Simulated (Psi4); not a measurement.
Internal rotation in SMILES C(=C/CC)/OC (C5H10O). Scanned: dihedral C1–C2–C3–C4; all other coordinates were relaxed at GFN2-xTB. Points at φ and −φ are mirror images.

Geometry of the scan point at 60° (Å):
```
16

C     -2.5383     0.3718     0.1768
C     -1.4550     0.0915    -0.8649
C     -0.3872    -0.8227    -0.3379
C     -0.6017    -2.0575     0.0987
O     -1.8301    -2.6533     0.0751
C     -1.8583    -3.9958     0.4866
H     -3.0131    -0.5578     0.4748
H     -3.2948     1.0369    -0.2339
H     -2.1059     0.8405     1.0584
H     -1.9278    -0.3753    -1.7338
H     -1.0030     1.0300    -1.1887
H      0.6173    -0.4360    -0.2711
H      0.2088    -2.6659     0.4865
H     -2.8977    -4.3150     0.4284
H     -1.2494    -4.6289    -0.1686
H     -1.5037    -4.1066     1.5177
```

Method: PBE-D3(BJ)/def2-TZVP // GFN2-xTB in Psi4.

Scanned values (°): -165, -150, -135, -120, -105, -90, -75, -60, -45, -30, -15, 0, 15, 30, 45, 60, 75, 90, 105, 120, 135, 150, 165, 180.

**Question.** Locate the minima and the barriers on this grid.

**Answer.** Lower than their neighbours: -120° (0.0 kcal/mol), 120° (0.0 kcal/mol). Higher than their neighbours: 0° (2.4 kcal/mol), 180° (0.7 kcal/mol). The whole profile spans 2.4 kcal/mol.
